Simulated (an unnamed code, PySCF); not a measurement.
System: methoxy(dimethyl)borane, C3H9BO (charge 0, singlet). 
Coordinates optimised at B3LYP-D3(BJ)/def2-TZVP (unnamed code):
SMILES: COB(C)C
```xyz
14

B     -0.4653     0.1366    -0.0361
C     -1.5713     1.2266    -0.2775
C     -0.8174    -1.3736     0.2646
O      0.8287     0.5603    -0.0990
C      1.9354    -0.3093     0.0975
H     -2.2102     0.9419    -1.1206
H     -1.1636     2.2191    -0.4719
H     -2.2408     1.2891     0.5874
H     -0.4065    -1.6934     1.2283
H     -0.3758    -2.0413    -0.4832
H     -1.8912    -1.5613     0.2835
H      2.8425     0.2838    -0.0068
H      1.9157    -0.7560     1.0943
H      1.9469    -1.1097    -0.6458
```

Wanted: atomisation energy (electronic, to ground-state atoms); the coupled-cluster value holds the core correlation from cc-pwCVTZ, in eV. Cores are frozen in the correlated levels unless marked. Open shells are spin-unrestricted. No spin-orbit coupling. Non-relativistic. CBS marks a two-point X^-3 extrapolation of the correlation energy; Hartree-Fock from the larger set. The bracket is a focal-point correction in the basis named.

Level to compare with: RI-MP2/CBS(cc-pVTZ,cc-pVQZ)+[CCSD(T)-MP2]/cc-pVTZ plus the core term (unnamed code), 57.84 eV. It is a level with limits of its own, and the differences hold the functionals' basis error too.

Rank these functionals by how close they come to RI-MP2/CBS(cc-pVTZ,cc-pVQZ)+[CCSD(T)-MP2]/cc-pVTZ, closest first: B3LYP/def2-TZVPD (unnamed code); wB97X/def2-TZVPD (unnamed code); M06-2X/def2-TZVPD (PySCF).

M06-2X/def2-TZVPD (hybrid meta-GGA, 57.71 eV, difference -0.13), wB97X/def2-TZVPD (range-separated hybrid, 57.57 eV, difference -0.27), B3LYP/def2-TZVPD (global hybrid, 57.36 eV, difference -0.48)
